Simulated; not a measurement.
Gas-phase electronic energies from the program, PBE0-D4/def2-TZVP geometries. CCSD(T)/CBS is the MP2 limit (def2-TZVPP, def2-QZVPP) plus CCSD(T) − MP2 in def2-TZVPP, frozen cores. Functionals use def2-TZVPP. One conformer a species, not always the lowest. Close contacts that the SMILES don't draw, and that count in the energies: H···Al 2.01 Å in `[AlH2][S][AlH][SiH3]`.

Reaction (formal exchange of groups at a C–Si bond): `C[SiH2][AlH][S][AlH2]` + `CCC(C)O` → `CC(C)C(C)O` + `[AlH2][S][AlH][SiH3]`

| level | ΔE (kcal/mol) |
| --- | --- |
| LDA (SPW92) | 2.1 |
| r2SCAN-D4 | 6.1 |

Task: What does CCSD(T)/CBS give? (Best estimate.)

Result: the program gave: +6.6 kcal/mol. The listed levels differ from it by -4.5, -0.5 kcal/mol.

Largest T1 diagnostic among the species: 0.013.

From BLYP to BHLYP (50 % exact exchange), in def2-TZVPP and without D4, ΔE moves by −1.2 kcal/mol. The D4 term adds −1.8 kcal/mol with B3LYP and −0.9 kcal/mol with PBE0; it sums over pairs of atoms, weighted by their polarisabilities, and B3LYP, whose exchange is more repulsive, gets the larger term. In def2-TZVPP, CCSD(T) changes the Hartree–Fock value by −5.6 kcal/mol (the triples alone add −0.9 kcal/mol) and MP2 changes it by −5.5 kcal/mol.

CCSD(T)/CBS has its own doubt, a few kJ/mol and more with outer-core shells, so smaller differences from it don't rank the levels.

B3LYP here is the variant with VWN-RPA as its local correlation; programs differ in this.

Wall times of runs on species here (10 to 18 atoms): PBE0-D4/def2-TZVPP single point (4 runs), 1.8 to 8.5 s each on 2 to 4 threads, plus one NVIDIA H100 GPU for one of the runs; CCSD(T)/def2-TZVPP single point (4 runs), 8.6 s to 13 min each on 2 to 4 threads, plus one NVIDIA H100 GPU for one of the runs. They ran on various AMD EPYC, Arm Neoverse and Intel Xeon processors. The hosts and some GPUs were shared, so the times are rough. The program was a development build.
